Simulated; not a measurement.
Reaction (ligand exchange at the Sn–O bond): `C[O][SnH]([OH])[Cl]` + HCl → `[OH][SnH]([Cl])[Cl]` + CH₃OH

Gas-phase electronic energies from the program, PBE0-D4/def2-TZVP geometries. CCSD(T)/CBS is the MP2 limit (def2-TZVPP, def2-QZVPP) plus CCSD(T) − MP2 in def2-TZVPP, frozen cores. This one scheme is used for every species. Elements past krypton have def2 core potentials. For Sn outer-core shells are correlated without core-valence functions, which leaves a few kJ/mol of doubt a bond. One conformer a species, not always the lowest.

`C[O][SnH]([OH])[Cl]`:

Cartesian coordinates in Å:
```
C -1.155 -1.282 -0.276
O -0.671 0.002 -0.603
Sn 1.067 0.640 -0.006
O 0.920 2.572 -0.060
Cl 1.280 -0.089 2.191
H -0.613 -2.073 -0.809
H -1.099 -1.488 0.799
H -2.204 -1.328 -0.578
H 2.403 0.156 -0.925
H 0.072 2.888 0.266
```

HCl:

Cartesian coordinates in Å:
```
Cl -0.546 0.046 0.329
H 0.546 -0.046 -0.329
```

`[OH][SnH]([Cl])[Cl]`:

```xyz
6

O     0.923   -0.886   -0.938
Sn   -0.462    0.050    0.043
Cl   -0.125    2.321   -0.213
Cl   -0.178   -0.385    2.294
H     1.815   -0.657   -0.662
H    -1.973   -0.444   -0.524
```

CH₃OH:

Z-matrix (Å, degrees):
```
C
O 1 1.409
H 1 1.097 2 112.4
H 1 1.090 2 107.0 3 -118.5
H 1 1.097 2 112.4 3 123.0
H 2 0.959 1 108.5 3 -61.6
```

```json
{"species": "`C[O][SnH]([OH])[Cl]`", "CCSD(T)/CBS(def2) energy (Eh)": "-865.27893"}
{"species": "HCl", "CCSD(T)/CBS(def2) energy (Eh)": "-460.38127"}
{"species": "`[OH][SnH]([Cl])[Cl]`", "CCSD(T)/CBS(def2) energy (Eh)": "-1210.06693"}
{"species": "CH₃OH", "CCSD(T)/CBS(def2) energy (Eh)": "-115.61712"}
```

**Question.** Work out ΔE.

**Answer.** ΔE = (-1210.06693) + (-115.61712) − (-865.27893) − (-460.38127) = -0.02385 Eh = -62.6 kJ/mol.

Largest T1 diagnostic among the species: 0.013.

The D4 term adds +3.6 kJ/mol with B3LYP and +2.2 kJ/mol with PBE0; it sums over pairs of atoms, weighted by their polarisabilities, and B3LYP, whose exchange is more repulsive, gets the larger term. In def2-TZVPP, CCSD(T) changes the Hartree–Fock value by +19.3 kJ/mol (the triples alone add +2.5 kJ/mol) and MP2 changes it by +17.5 kJ/mol.

B3LYP here is the variant with VWN-RPA as its local correlation; programs differ in this.

Wall times of runs on species here (2 to 10 atoms): PBE0-D4/def2-TZVPP single point (4 runs), 0.2 to 7.5 s each on 2 threads; MP2/def2-QZVPP single point, 6 s on one NVIDIA H100 GPU, with 2 threads; CCSD(T)/def2-QZVPP single point (3 runs), 0.95 to 87 s each on 2 threads, plus one NVIDIA H100 GPU for one of the runs; PBE0-D4/def2-TZVP relaxation (4 runs), 0.65 to 54 s each on 2 threads, plus one NVIDIA H100 GPU for one of the runs. The processor was AMD EPYC 7R13 (where recorded). Some hosts and some GPUs were shared, and the program was a development build.
